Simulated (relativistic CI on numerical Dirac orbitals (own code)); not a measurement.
# Energy levels of Db³⁰⁺

Method of calculation: Dirac-Coulomb-Breit CI, separate exchange-only KLI orbitals for each configuration, model QED, unscaled Slater integrals (own radial code, finite nucleus).

CI space (outside the closed core [Kr] 4d10): 4f¹⁴5s²5p⁶5d⁷, 4f¹⁴5s²5p⁶5d⁶5f, 4f¹⁴5s²5p⁵5d⁸, 4f¹⁴5s²5p⁶5d⁶6s, 4f¹⁴5s²5p⁶5d⁶5g, 4f¹⁴5s²5p⁵5d⁷5f, 4f¹⁴5s5p⁶5d⁸, 4f¹⁴5s²5p⁶5d⁶6p, 4f¹⁴5s²5p⁶5d⁵5f6s, 4f¹⁴5s²5p⁵5d⁷5g, 4f¹⁴5s5p⁶5d⁷5f, 4f¹⁴5s²5p⁶5d⁵6s6p, 4f¹⁴5s²5p⁶5d⁶6d, 4f¹⁴5s²5p⁵5d⁷6s, 4f¹⁴5s²5p⁶5d⁶7s, 4f¹⁴5s5p⁶5d⁷6s, 4f¹³5s²5p⁶5d⁸, 4f¹⁴5s²5p⁶5d⁵6s², 4f¹⁴5s²5p⁶5d⁴5f6s², 4f¹⁴5s²5p⁶5d⁴5g6s², 4f¹⁴5s²5p⁵5d⁵5f6s², 4f¹⁴5p⁶5d⁹, 4f¹⁴5p⁵5d¹⁰, 4f¹⁴5p⁵5d⁹5f. Double excitations out of closed p, d and f shells are left out; levels of such configurations are missing from the list, as are those of other unlisted configurations, and high levels can miss mixing partners. These lack a partner that the ground configuration has and come out too high: 4f¹⁴5s²5p⁵5d⁷5g, 4f¹⁴5s²5p⁵5d⁷6s, 4f¹³5s²5p⁶5d⁸.

The lowest level is 4f¹⁴5s²5p⁶5d⁷ ⁴F9/2, with 56 % of that term; Hund's rules for 4f¹⁴5s²5p⁶5d⁷ give ⁴F with J = 9/2, in agreement.

| No. | Configuration | Term | J | E (cm⁻¹) | % | Landé g | jj configuration (%) |
| --- | --- | --- | --- | --- | --- | --- | --- |
| 1 | 4f¹⁴5s²5p⁶5d⁷ | ⁴F | 9/2 | 0 | 56 | 1.221 | 5d5/2^3 (98) |
| 2 | 4f¹⁴5s²5p⁶5d⁷ | ²P | 3/2 | 30049 | 49 | 1.214 | 5d5/2^3 (99) |
| 3 | 4f¹⁴5s²5p⁶5d⁷ | ²D | 5/2 | 51082 | 50 | 1.221 | 5d5/2^3 (97) |
| 4 | 4f¹⁴5s²5p⁶5d⁷ | ⁴F | 7/2 | 192974 | 83 | 1.184 | 5d3/2^3 5d5/2^4 (99) |
| 5 | 4f¹⁴5s²5p⁶5d⁷ | ⁴F | 9/2 | 209874 | 37 | 1.117 | 5d3/2^3 5d5/2^4 (98) |
| 6 | 4f¹⁴5s²5p⁶5d⁷ | ⁴P | 3/2 | 216817 | 37 | 1.041 | 5d3/2^3 5d5/2^4 (99) |
| 7 | 4f¹⁴5s²5p⁶5d⁷ | ⁴P | 5/2 | 220165 | 57 | 1.380 | 5d3/2^3 5d5/2^4 (98) |
| 8 | 4f¹⁴5s²5p⁶5d⁷ | ⁴P | 1/2 | 225164 | 50 | 1.678 | 5d3/2^3 5d5/2^4 (99) |
| 9 | 4f¹⁴5s²5p⁶5d⁷ | ²H | 11/2 | 229881 | 99 | 1.088 | 5d3/2^3 5d5/2^4 (99) |
| 10 | 4f¹⁴5s²5p⁶5d⁷ | ²F | 7/2 | 246070 | 56 | 1.040 | 5d3/2^3 5d5/2^4 (98) |
| 11 | 4f¹⁴5s²5p⁶5d⁷ | ²F | 5/2 | 254334 | 59 | 1.009 | 5d3/2^3 5d5/2^4 (98) |
| 12 | 4f¹⁴5s²5p⁶5d⁷ | ²D | 3/2 | 302623 | 87 | 0.806 | 5d3/2^3 5d5/2^4 (98) |
| 13 | 4f¹⁴5s²5p⁶5d⁷ | ⁴F | 5/2 | 405339 | 64 | 1.093 | 5d3/2^2 5d5/2^5 (98) |
| 14 | 4f¹⁴5s²5p⁶5d⁷ | ⁴P | 3/2 | 413466 | 37 | 1.150 | 5d3/2^2 5d5/2^5 (98) |
| 15 | 4f¹⁴5s²5p⁶5d⁷ | ²H | 9/2 | 427042 | 56 | 1.007 | 5d3/2^2 5d5/2^5 (99) |
| 16 | 4f¹⁴5s²5p⁶5d⁷ | ²P | 1/2 | 427900 | 50 | 1.653 | 5d3/2^2 5d5/2^5 (99) |
| 17 | 4f¹⁴5s²5p⁶5d⁷ | ²G | 7/2 | 433272 | 45 | 1.037 | 5d3/2^2 5d5/2^5 (98) |
| 18 | 4f¹⁴5s²5p⁶5d⁷ | ²D | 5/2 | 492889 | 68 | 1.168 | 5d3/2^2 5d5/2^5 (98) |
| 19 | 4f¹⁴5s²5p⁶5d⁷ | ²D | 3/2 | 636056 | 52 | 0.839 | 5d3/2 5d5/2^6 (98) |
| 20 | 4f¹⁴5s²5p⁵5d⁸ | ⁴G° | 11/2 | 1354139 | 85 | 1.250 | 5p3/2^3 5d5/2^4 (93) |
| 21 | 4f¹⁴5s²5p⁵5d⁸ | ⁴F° | 9/2 | 1363779 | 40 | 1.227 | 5p3/2^3 5d5/2^4 (69) |
| 22 | 4f¹⁴5s²5p⁵5d⁸ | ²D° | 5/2 | 1364902 | 50 | 1.190 | 5p3/2^3 5d5/2^4 (87) |
| 23 | 4f¹⁴5s²5p⁵5d⁸ | ²P° | 1/2 | 1376428 | 37 | 1.118 | 5p3/2^3 5d5/2^4 (70) |
| 24 | 4f¹⁴5s²5p⁵5d⁸ | ²F° | 7/2 | 1380294 | 46 | 1.251 | 5p3/2^3 5d5/2^4 (89) |
| 25 | 4f¹⁴5s²5p⁵5d⁸ | ⁴D° | 7/2 | 1385311 | 15 | 1.222 | 5d5/2^2 5f5/2 (56) |
| 26 | 4f¹⁴5s²5p⁶5d⁶5f | ⁴G° | 9/2 | 1399654 | 20 | 1.084 | 5d5/2^2 5f5/2 (80) |
| 27 | 4f¹⁴5s²5p⁵5d⁸ | ²P° | 3/2 | 1402167 | 17 | 1.252 | 5d5/2^2 5f5/2 (46) |
| 28 | 4f¹⁴5s²5p⁶5d⁶5f | ⁴H° | 11/2 | 1405608 | 22 | 1.154 | 5d5/2^2 5f5/2 (87) |
| 29 | 4f¹⁴5s²5p⁶5d⁶5f | ⁴D° | 5/2 | 1412824 | 18 | 1.224 | 5d5/2^2 5f5/2 (82) |
| 30 | 4f¹⁴5s²5p⁶5d⁶5f | ⁴D° | 3/2 | 1420046 | 24 | 1.292 | 5d5/2^2 5f5/2 (94) |
| 31 | 4f¹⁴5s²5p⁶5d⁶5f | ⁴D° | 1/2 | 1423004 | 52 | 0.463 | 5d5/2^2 5f5/2 (83) |
| 32 | 4f¹⁴5s²5p⁶5d⁶5f | ⁴F° | 5/2 | 1424885 | 18 | 1.128 | 5d5/2^2 5f5/2 (89) |
| 33 | 4f¹⁴5s²5p⁶5d⁶5f | ⁴H° | 13/2 | 1427359 | 24 | 1.146 | 5d5/2^2 5f5/2 (77) |
| 34 | 4f¹⁴5s²5p⁶5d⁶5f | ²G° | 7/2 | 1440670 | 19 | 1.092 | 5d5/2^2 5f5/2 (47) |
| 35 | 4f¹⁴5s²5p⁶5d⁶5f | ²G° | 9/2 | 1440885 | 20 | 1.086 | 5d5/2^2 5f5/2 (91) |
| 36 | 4f¹⁴5s²5p⁶5d⁶5f | ⁴F° | 7/2 | 1448027 | 23 | 1.142 | 5d5/2^2 5f5/2 (74) |
| 37 | 4f¹⁴5s²5p⁶5d⁶5f | ²D° | 3/2 | 1451689 | 18 | 1.106 | 5p3/2^3 5d5/2^4 (32) |
| 38 | 4f¹⁴5s²5p⁶5d⁶5f | ⁴H° | 13/2 | 1462889 | 33 | 1.142 | 5d5/2^2 5f7/2 (75) |
| 39 | 4f¹⁴5s²5p⁵5d⁸ | ²D° | 5/2 | 1463015 | 33 | 1.154 | 5p3/2^3 5d5/2^4 (61) |
| 40 | 4f¹⁴5s²5p⁵5d⁸ | ²P° | 3/2 | 1467573 | 39 | 1.167 | 5p3/2^3 5d5/2^4 (72) |
| 41 | 4f¹⁴5s²5p⁶5d⁶5f | ⁴I° | 15/2 | 1469195 | 41 | 1.196 | 5d5/2^2 5f7/2 (97) |
| 42 | 4f¹⁴5s²5p⁶5d⁶5f | ⁴F° | 7/2 | 1477010 | 21 | 1.273 | 5d5/2^2 5f7/2 (64) |
| 43 | 4f¹⁴5s²5p⁶5d⁶5f | ²F° | 5/2 | 1486340 | 31 | 0.945 | 5d5/2^2 5f5/2 (76) |
| 44 | 4f¹⁴5s²5p⁶5d⁶5f | ⁴G° | 11/2 | 1489784 | 38 | 1.205 | 5d5/2^2 5f7/2 (93) |
| 45 | 4f¹⁴5s²5p⁶5d⁶5f | ⁴F° | 9/2 | 1493582 | 33 | 1.204 | 5d5/2^2 5f7/2 (93) |
| 46 | 4f¹⁴5s²5p⁶5d⁶5f | ⁴F° | 9/2 | 1500838 | 18 | 1.185 | 5d5/2^2 5f7/2 (61) |
| 47 | 4f¹⁴5s²5p⁶5d⁶5f | ⁴D° | 3/2 | 1516312 | 29 | 1.200 | 5d5/2^2 5f7/2 (51) |
| 48 | 4f¹⁴5s²5p⁶5d⁶5f | ²I° | 11/2 | 1518455 | 16 | 1.116 | 5d5/2^2 5f7/2 (56) |
| 49 | 4f¹⁴5s²5p⁶5d⁶5f | ⁴P° | 1/2 | 1522183 | 27 | 1.341 | 5d5/2^2 5f7/2 (55) |
| 50 | 4f¹⁴5s²5p⁶5d⁶5f | ²F° | 5/2 | 1532335 | 19 | 1.083 | 5d5/2^2 5f7/2 (53) |
| 51 | 4f¹⁴5s²5p⁶5d⁶5f | ²D° | 3/2 | 1546146 | 19 | 1.332 | 5d5/2^2 5f7/2 (64) |
| 52 | 4f¹⁴5s²5p⁶5d⁶5f | ²F° | 7/2 | 1553422 | 28 | 1.172 | 5d5/2^2 5f7/2 (86) |
| 53 | 4f¹⁴5s²5p⁵5d⁸ | ⁴F° | 7/2 | 1556575 | 27 | 1.183 | 5p3/2^3 5d3/2^3 5d5/2^5 (67) |
| 54 | 4f¹⁴5s²5p⁶5d⁶5f | ²F° | 5/2 | 1556917 | 22 | 1.057 | 5d5/2^2 5f7/2 (58) |
| 55 | 4f¹⁴5s²5p⁵5d⁸ | ⁴G° | 9/2 | 1557256 | 48 | 1.153 | 5p3/2^3 5d3/2^3 5d5/2^5 (85) |
| 56 | 4f¹⁴5s²5p⁶5d⁶5f | ⁴F° | 7/2 | 1561379 | 19 | 1.083 | 5d5/2^2 5f7/2 (53) |
| 57 | 4f¹⁴5s²5p⁵5d⁸ | ⁴D° | 5/2 | 1562289 | 27 | 1.139 | 5p3/2^3 5d3/2^3 5d5/2^5 (49) |
| 58 | 4f¹⁴5s²5p⁵5d⁸ | ²D° | 3/2 | 1568691 | 29 | 0.985 | 5p3/2^3 5d3/2^3 5d5/2^5 (63) |
| 59 | 4f¹⁴5s²5p⁵5d⁸ | ²S° | 1/2 | 1568736 | 24 | 1.352 | 5p3/2^3 5d3/2^3 5d5/2^5 (72) |
| 60 | 4f¹⁴5s²5p⁶5d⁶5f | ⁶G° | 7/2 | 1574123 | 20 | 1.071 | 5d3/2^3 5d5/2^3 5f5/2 (69) |
| 61 | 4f¹⁴5s²5p⁵5d⁸ | ⁴S° | 3/2 | 1577794 | 15 | 1.407 | 5d3/2^3 5d5/2^3 5f5/2 (48) |
| 62 | 4f¹⁴5s²5p⁶5d⁶5f | ⁶G° | 9/2 | 1582063 | 23 | 1.052 | 5d3/2^3 5d5/2^3 5f5/2 (88) |
| 63 | 4f¹⁴5s²5p⁵5d⁸ | ⁴P° | 5/2 | 1584549 | 34 | 1.293 | 5p3/2^3 5d3/2^3 5d5/2^5 (69) |
| 64 | 4f¹⁴5s²5p⁶5d⁶5f | ⁶D° | 1/2 | 1586582 | 47 | 2.286 | 5d3/2^3 5d5/2^3 5f5/2 (89) |
| 65 | 4f¹⁴5s²5p⁶5d⁶5f | ⁴H° | 7/2 | 1588060 | 16 | 1.057 | 5d3/2^3 5d5/2^3 5f5/2 (57) |
| 66 | 4f¹⁴5s²5p⁶5d⁶5f | ⁴I° | 11/2 | 1592229 | 33 | 1.067 | 5d3/2^3 5d5/2^3 5f5/2 (90) |
| 67 | 4f¹⁴5s²5p⁵5d⁸ | ⁴D° | 5/2 | 1592892 | 31 | 1.190 | 5p3/2^3 5d3/2^3 5d5/2^5 (65) |
| 68 | 4f¹⁴5s²5p⁵5d⁸ | ²G° | 7/2 | 1594942 | 22 | 1.145 | 5p3/2^3 5d3/2^3 5d5/2^5 (51) |
| 69 | 4f¹⁴5s²5p⁶5d⁶5f | ⁴F° | 9/2 | 1596464 | 21 | 1.137 | 5d3/2^3 5d5/2^3 5f5/2 (83) |
| 70 | 4f¹⁴5s²5p⁶5d⁶5f | ⁶G° | 3/2 | 1596904 | 17 | 1.117 | 5d3/2^3 5d5/2^3 5f5/2 (68) |

Energies count from the lowest computed level; ° marks odd parity. Filled j subshells are mostly left out of the jj labels.

The mean weight of the leading LS term, summed over parents, in these 70 levels is 36 %, and that of the leading jj configuration (from the same eigenvectors) 78 %, so jj coupling describes them better and the LS labels are nominal.

At this charge energies of transitions that change n are usually good to better than 1 %, and those within a shell (Δn = 0) to a few per cent. Terms inside the open d or f shell come out 10 to 20 % too wide with unscaled integrals.

LS names give the leading component of a level, which can be under half, so a name can repeat, a term be missing and a line seem to break the LS rules.

Cost: the calculation behind this took 14 s of wall time on one thread of Intel Xeon Platinum 8223CL (Skylake/Cascade Lake). The host was shared with other jobs, which can slow a run.
